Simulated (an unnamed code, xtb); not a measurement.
**Two isomers of C6H5NO2**

Structure X: `[H]/N=C\c1cccoc1=O`, a singlet. Structure Y: `N#CC1C(=O)CCC1=O`, a singlet. Both are isolated molecules in the gas phase, relaxed with B3LYP-D3(BJ)/def2-SVP; the shapes shown needn't be the lowest conformers.

X (Å):

```xyz
14

C    -1.3905   -0.1523    1.6798
C    -1.0133   -0.1523    0.2493
C    -1.7848    0.5077   -0.6736
C    -1.4434    0.5230   -2.0578
C    -0.3218   -0.1416   -2.4361
C     0.1911   -0.8601   -0.1905
N    -0.7989   -0.7053    2.6604
O     0.4546   -0.7955   -1.5672
O     0.9673   -1.4813    0.4884
H     0.0429   -1.1966    2.3325
H    -2.3173    0.4153    1.8844
H    -2.6819    1.0325   -0.3312
H    -2.0502    1.0443   -2.7972
H     0.0515   -0.2088   -3.4603
```

Y (Å):

```xyz
14

C     0.1833   -0.8194    2.8274
C     0.3567    0.2709    1.8765
C     1.6482    0.0412    1.0397
C     1.2631   -0.6109   -0.2886
C    -0.2719   -0.6255   -0.3608
C    -0.7702    0.2200    0.8071
N     0.0451   -1.7236    3.5395
O     2.7503    0.3604    1.3812
O    -1.8240    0.7818    0.8928
H     0.3794    1.2362    2.4046
H     1.7141   -1.6150   -0.3239
H     1.7324   -0.0296   -1.0976
H    -0.6940   -0.2411   -1.2997
H    -0.6789   -1.6408   -0.2156
```

Problem. Estimate E(Y) − E(X) at the level CCSD(T)/def2-SVP + ΔMP2/def2-TZVPP.

Solution. Calculated at CCSD(T)/def2-SVP + ΔMP2/def2-TZVPP: E(Y) − E(X) = −2.8 kcal/mol, so structure Y lies lower.

How the difference moves with the method:

```json
{"level": "GFN2-xTB", "geometry": "GFN2-xTB", "E(Y) − E(X) (kcal/mol)": "+3.3", "departure from the last row (kcal/mol)": "+6.1", "job, with rough time for the two": "optimisation"}
{"level": "HF/STO-3G", "geometry": "GFN2-xTB", "E(Y) − E(X) (kcal/mol)": "−35.2", "departure from the last row (kcal/mol)": "−32.4", "job, with rough time for the two": "single point, 0.44 s"}
{"level": "r2SCAN-D4/def2-SVP", "geometry": "GFN2-xTB", "E(Y) − E(X) (kcal/mol)": "+6.9", "departure from the last row (kcal/mol)": "+9.8", "job, with rough time for the two": "single point, 4.6 s"}
{"level": "B3LYP-D3(BJ)/def2-SVP", "geometry": "B3LYP-D3(BJ)/def2-SVP", "E(Y) − E(X) (kcal/mol)": "+5.6", "departure from the last row (kcal/mol)": "+8.4", "job, with rough time for the two": "optimisation, 36 s"}
{"level": "HF/def2-SVP", "geometry": "B3LYP-D3(BJ)/def2-SVP", "E(Y) − E(X) (kcal/mol)": "−6.3", "departure from the last row (kcal/mol)": "−3.5", "job, with rough time for the two": "part of the CCSD(T) run"}
{"level": "MP2/def2-SVP", "geometry": "B3LYP-D3(BJ)/def2-SVP", "E(Y) − E(X) (kcal/mol)": "−8.7", "departure from the last row (kcal/mol)": "−5.9", "job, with rough time for the two": "part of the CCSD(T) run"}
{"level": "CCSD(T)/def2-SVP", "geometry": "B3LYP-D3(BJ)/def2-SVP", "E(Y) − E(X) (kcal/mol)": "−6.3", "departure from the last row (kcal/mol)": "−3.5", "job, with rough time for the two": "single point"}
{"level": "CCSD(T)/def2-SVP + ΔMP2/def2-TZVPP", "geometry": "B3LYP-D3(BJ)/def2-SVP", "E(Y) − E(X) (kcal/mol)": "−2.8", "departure from the last row (kcal/mol)": "", "job, with rough time for the two": "single point, 2.1 min"}
```

As drawn, Y has 1 C≡N, 3 C–C, 1 C=O, 1 C–H in place of 1 N–H, 1 C=N, 2 C=C, 2 C–O. Structure X has a 6-membered ring, Y a 5-membered ring.

GFN2-xTB, r2SCAN-D4/def2-SVP, B3LYP-D3(BJ)/def2-SVP put the two in the other order. The largest departure from CCSD(T)/def2-SVP + ΔMP2/def2-TZVPP is that of HF/STO-3G, 32.4 kcal/mol. The last row adds to CCSD(T) the change of the MP2 difference between the two basis sets, here +3.5 kcal/mol, a large step that makes the value less sure.

With thermal terms from frequencies at re-optimised GFN2-xTB minima (ideal gas, soft modes damped towards free rotors, one conformer each, 298.15 K, 1 atm): the zero-point term adds −0.4 kcal/mol; ΔH is −2.7 and ΔG −4.1 kcal/mol.

The correlated steps freeze 9 core orbitals. Programs: unnamed code, xtb 6.7.1; the last row on 4 threads of Arm Neoverse V2 on a shared host.
